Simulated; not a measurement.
Relaxations of different proposals for one formula. H7Si3, drawn as [SiH3][SiH][SiH3]. Multiplicity 2 throughout.

Start A:

```xyz
10

Si     2.0038     0.2628     0.1453
Si     0.0245    -0.2474    -0.8971
Si    -2.0229    -0.0336     0.1123
H      2.7671    -0.8328     0.7600
H      1.7164     1.2080     1.2308
H      2.9398     0.9329    -0.7684
H      0.1247    -1.4900    -1.6960
H     -2.7878    -1.2513     0.3880
H     -2.9185     0.8189    -0.6824
H     -1.8469     0.6326     1.4074
```
Charge 0, spin multiplicity 2.

Level of theory: B3LYP (VWN5)/def2-TZVP, unrestricted.

```
                                                              start                                                                                                                                                     first stationary point  final structure  point group; torsions Si1-Si2-Si3-H8, H4-Si1-Si2-Si3 (°)  ΔE (kcal/mol)
-  ----------------------------------------------------------------  -------------------------------------------------------------------------------------------------------------------------------------------------------------------------  ---------------  --------------------------------------------------------  -------------
A                           reference geometry (rough xTB geometry)                                                                                                                                                                    minimum       same bonds                                               Cs; -70, 70            0.0
B   torsions set: Si1-Si2-Si3-H8 = 90 deg, H4-Si1-Si2-Si3 = 120 deg                                                                                                                                                                    minimum       same bonds                                                Cs; 50, 70            0.0
C                             flat 2D drawing taken as the geometry  saddle of order 3 (C2v; mode on H; against the end: H–Si 1.50/1.51/1.54 against 1.48/1.49 Å; sorted bond angles differing by up to 67°, perhaps another electronic state)       same bonds                                             Cs; -169, 169            0.0
D    torsions set: Si1-Si2-Si3-H8 = 60 deg, H4-Si1-Si2-Si3 = 90 deg                                                                                                                                                                    minimum       same bonds                                                Cs; 50, 70            0.0
E    torsions set: Si1-Si2-Si3-H8 = -60 deg, H4-Si1-Si2-Si3 = 0 deg                                                                                                                                                                    minimum       same bonds                                              Cs; -70, -50            0.0
F  torsions set: Si1-Si2-Si3-H8 = 120 deg, H4-Si1-Si2-Si3 = 120 deg                                                                                                                                                                    minimum       same bonds                                               Cs; 169, 70            0.0
G    torsions set: Si1-Si2-Si3-H8 = 0 deg, H4-Si1-Si2-Si3 = 180 deg                                                                                                                                                                    minimum       same bonds                                              Cs; 50, -171            0.0
```

A symmetric start tends to keep its symmetry and may stop on a saddle point; such points were followed down their imaginary modes. ΔE is the electronic energy of the final structure above the lowest one found. Bonds are judged by distance (1.2 times the sum of covalent radii, 1.32 for bridging hydrogen, 1.5 where pieces are held stiffly; atoms across a flat four-ring of two O, N, S or halogen bridges, and doubly bridged s-block atoms, are not joined). An optimiser finds the nearest stationary point, so a lower structure may exist.
